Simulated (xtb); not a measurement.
Cl$_{3}$Ge, charge +1, singlet, from a rough starting geometry (a state made from the parent by changing its charge); GFN2-xTB (xtb).

The xtb input:
```
$ xtb mol.xyz --gfn 2 --chrg 1 --opt vtight --json

# file mol.xyz
4

Cl    -1.51363066    -1.43303319     0.07636635
Ge    -0.01805958     0.00044619     0.01693835
Cl    -0.44999705     2.02440119    -0.03289996
Cl     1.94484793    -0.60418687     0.01927721
```

It wrote (shortened):

```
   ID    Z sym.   atoms
    1   17 Cl     1, 3, 4
    2   32 Ge     2

           -------------------------------------------------
          |                Calculation Setup                |
           -------------------------------------------------

           -------------------------------------------------
          |                 G F N 2 - x T B                 |
           -------------------------------------------------

          ...................................................
          :                      SETUP                      :
          :.................................................:
          :  # basis functions                  40          :
          :  # atomic orbitals                  36          :
          :  # shells                           12          :
          :  # electrons                        24          :
          :  max. iterations                   250          :
          :  Hamiltonian                  GFN2-xTB          :
          :  restarted?                      false          :
          :  GBSA solvation                  false          :
          :  PC potential                    false          :
          :  electronic temp.          300.0000000     K    :
          :  accuracy                    1.0000000          :
          :  -> integral cutoff          0.2500000E+02      :
          :  -> integral neglect         0.1000000E-07      :
          :  -> SCF convergence          0.1000000E-05 Eh   :
          :  -> wf. convergence          0.1000000E-03 e    :
          :  Broyden damping             0.4000000          :
          :  net charge                          1          :
          :  unpaired electrons                  0          :
          ...................................................

 iter      E             dE          RMSdq      gap      omega  full diag
   1    -12.5420778 -0.125421E+02  0.345E+01    2.13       0.0  T
   2    -12.0476777  0.494400E+00  0.265E+01   10.70       1.0  T
   3    -15.2511213 -0.320344E+01  0.176E+01    3.72       1.0  T
   4    -15.2539464 -0.282511E-02  0.171E+01    3.98       1.0  T
   5    -15.1755915  0.783549E-01  0.393E+00    4.27       1.0  T
   6    -15.2313156 -0.557242E-01  0.261E+00    4.08       1.0  T
   7    -15.2624991 -0.311835E-01  0.530E-01    3.88       1.0  T
   8    -15.2605337  0.196536E-02  0.919E-01    3.76       1.0  T
   9    -15.2631685 -0.263479E-02  0.443E-01    3.80       1.0  T
  10    -15.2639209 -0.752338E-03  0.570E-02    3.83       1.0  T
  11    -15.2639203  0.593064E-06  0.534E-02    3.83       1.0  T
  12    -15.2639340 -0.136855E-04  0.233E-02    3.84       2.1  T
  13    -15.2639360 -0.207700E-05  0.686E-03    3.84       7.3  T
  14    -15.2639362 -0.194677E-06  0.192E-03    3.84      26.1  T
  15    -15.2639362 -0.602061E-09  0.112E-03    3.84      44.8  T
  16    -15.2639362 -0.928324E-11  0.170E-04    3.84     294.4  T
  17    -15.2639362 -0.358824E-11  0.112E-04    3.84     445.3  T

   *** convergence criteria satisfied after 17 iterations ***

         :::::::::::::::::::::::::::::::::::::::::::::::::::::
         ::                     SUMMARY                     ::
         :::::::::::::::::::::::::::::::::::::::::::::::::::::
         :: total energy             -15.251336416444 Eh    ::
         :: gradient norm              0.006313109762 Eh/a0 ::
         :: HOMO-LUMO gap              3.839218078560 eV    ::
         ::.................................................::
         :: SCC energy               -15.263934973171 Eh    ::
         :: -> isotropic ES            0.085825614028 Eh    ::
         :: -> anisotropic ES         -0.008647475372 Eh    ::
         :: -> anisotropic XC         -0.006501927376 Eh    ::
         :: -> dispersion             -0.003965458650 Eh    ::
         :: repulsion energy           0.012598556727 Eh    ::
         :: add. restraining           0.000000000000 Eh    ::
[...]
 * total energy  :   -15.2513364 Eh     change       -0.2149392E-11 Eh
 * total energy  :   -15.2514781 Eh     change       -0.1416656E-03 Eh
 * total energy  :   -15.2514811 Eh     change       -0.3007098E-05 Eh
 * total energy  :   -15.2514864 Eh     change       -0.5279379E-05 Eh
 * total energy  :   -15.2514864 Eh     change       -0.2289654E-07 Eh
   *** GEOMETRY OPTIMIZATION CONVERGED AFTER 5 ITERATIONS ***
         :: total energy             -15.251486391669 Eh    ::
[...]
         2        2.0000           -1.2551514             -34.1544
         3        2.0000           -1.2545291             -34.1375
         4        2.0000           -0.8828553             -24.0237
         5        2.0000           -0.7094817             -19.3060
         6        2.0000           -0.7094759             -19.3058
         7        2.0000           -0.6831667             -18.5899
         8        2.0000           -0.6660930             -18.1253
         9        2.0000           -0.6660897             -18.1252
        10        2.0000           -0.6616272             -18.0038
        11        2.0000           -0.6616188             -18.0036
        12        2.0000           -0.6541189             -17.7995 (HOMO)
        13                         -0.5101812             -13.8827 (LUMO)
        14                         -0.4585127             -12.4768
        15                         -0.2798495              -7.6151
        16                         -0.2798043              -7.6139
        17                         -0.2107003              -5.7334
        18                         -0.2106981              -5.7334
        19                         -0.2085340              -5.6745
        20                         -0.2085336              -5.6745
        21                         -0.2077604              -5.6534
        22                         -0.2061322              -5.6091
        23                         -0.2059045              -5.6029
       ...                                ...                  ...
        36                          0.9956396              27.0927
      -------------------------------------------------------------
                  HL-Gap            0.1439377 Eh            3.9167 eV
             Fermi-level           -0.5821500 Eh          -15.8411 eV

     #   Z          covCN         q      C6AA      α(0)
     1  17 Cl       0.819     0.216    92.857    14.741
     2  32 Ge       2.456     0.351   218.149    29.184
     3  17 Cl       0.819     0.216    92.858    14.741
     4  17 Cl       0.819     0.216    92.857    14.741

 Mol. C6AA /au·bohr⁶  :       1885.114626
 Mol. C8AA /au·bohr⁸  :     106490.896782
 Mol. α(0) /au        :         73.407684

Wiberg/Mayer (AO) data.
largest (>0.10) Wiberg bond orders for each atom

 ---------------------------------------------------------------------------
     #   Z sym  total        # sym  WBO       # sym  WBO       # sym  WBO
 ---------------------------------------------------------------------------
     1  17 Cl   1.776 --     2 Ge   1.388     4 Cl   0.194     3 Cl   0.194
     2  32 Ge   4.165 --     1 Cl   1.388     3 Cl   1.388     4 Cl   1.388
     3  17 Cl   1.776 --     2 Ge   1.388     4 Cl   0.194     1 Cl   0.194
     4  17 Cl   1.776 --     2 Ge   1.388     3 Cl   0.194     1 Cl   0.194
 ---------------------------------------------------------------------------

Topologies differ in total number of bonds
Writing topology from bond orders to xtbtopo.mol

molecular dipole:
                 x           y           z       tot (Debye)
 q only:       -0.017      -0.006       0.037
   full:       -0.017      -0.006       0.036       0.102
molecular quadrupole (traceless):
                xx          xy          yy          xz          yz          zz
 q only:        2.455      -0.003       2.446      -0.073      -0.211      -4.901
  q+dip:        4.160      -0.005       4.145      -0.122      -0.357      -8.304
   full:        2.497      -0.004       2.487      -0.074      -0.214      -4.984

optimized geometry written to: xtbopt.xyz

           -------------------------------------------------
          | TOTAL ENERGY              -15.251486391669 Eh   |
          | GRADIENT NORM               0.000225432119 Eh/α |
          | HOMO-LUMO GAP               3.916743981902 eV   |
           -------------------------------------------------

normal termination of xtb
```
